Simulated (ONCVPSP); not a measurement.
**Which change was made? (Th, ONCV)**

* Element: thorium (Th)
* Generator: ONCVPSP 4.0.1
* Type: optimised norm-conserving Vanderbilt (ONCV)
* Functional: PBEsol
* Relativity: fully relativistic
* Frozen core: [Xe] 4f14 5d10
* Valence charge: 12
* Reference configuration: 6s2 6p6 6d2 7s1 (charge +1)
* Partial waves: 6s+7s: rc 2.45 bohr, ncon 5, nbas 9, qcut 5 1/bohr, 2 projectors; 6p: rc 2.20 bohr, ncon 4, nbas 8, qcut 3.4 1/bohr, 2 projectors, debl 2.6 Ha; 6d: rc 2.65 bohr, ncon 4, nbas 9, qcut 3.2 1/bohr, 3 projectors, debl 0.5 Ha; f scattering state at 0.21 Ha: rc 2.60 bohr, ncon 4, nbas 7, qcut 3.7 1/bohr, 2 projectors, debl 1 Ha
* Local potential: polynomial inside 2.00 bohr (lpopt 5, dvloc0 0 Ha)
* Core correction: polynomial model core, fcfact 0.45

Open shells are filled in proportion to 2j + 1.

In the f channel the program set the typed energies aside and used -0.346, 0.654 Ha (j = l + 1/2; the other j can differ).

Cutoffs, loose and tight: the cutoffs (Ha) at which the residual kinetic energy of the hardest occupied pseudo-wave falls to 1 and 0.1 mHa per electron. They do not see the model core or the augmentation charge, which bear on the density cutoff. Test errors are all-electron minus pseudo excitation energies from the reference, over the configurations 6s2 6p6 6d2 7s2; 6s2 6p6 6d2 7s0; 6s2 6p6 6d1 7s0; 6s2 6p6 6d1 7s2; variants that change the core or the reference have their own tests.

The base gives: outcome: generated, projector energies reset by the program; cutoff, loose: 26 Ha; cutoff, tight: 42 Ha; bound ghosts: none; GHOST(+) flags above zero: s, p3/2, d5/2; largest test error (meV): -7.9.

After one change the result is: outcome: generated, projector energies reset by the program; cutoff, loose: 20 Ha; cutoff, tight: 41 Ha; bound ghosts: none; GHOST(+) flags above zero: s, p3/2, d5/2; largest test error (meV): -7.1. Which change was it?
A. p: qcut 4.7
B. reference 6s2 6p6 6d2 7s2; d: rc 2.2, qcut 3.9
C. s: qcut 5.5; p: qcut 3.7; d: qcut 3.5; f: qcut 4

C. The others give: p: qcut 4.7 → outcome: generated, projector energies reset by the program; cutoff, loose: 10.0 Ha; cutoff, tight: 24 Ha; bound ghosts: none; GHOST(+) flags above zero: s, p3/2, d5/2; largest test error (meV): -7.5 | reference 6s2 6p6 6d2 7s2; d: rc 2.2, qcut 3.9 → outcome: generated, projector energies reset by the program; cutoff, loose: 26 Ha; cutoff, tight: 42 Ha; bound ghosts: d5/2, d3/2; GHOST(+) flags above zero: s, p3/2, d5/2; largest test error (meV): -6.4.

Time and hardware: 4 timed runs behind this needed 8.3 to 9.4 s of wall time each, on one thread (processor not recorded).
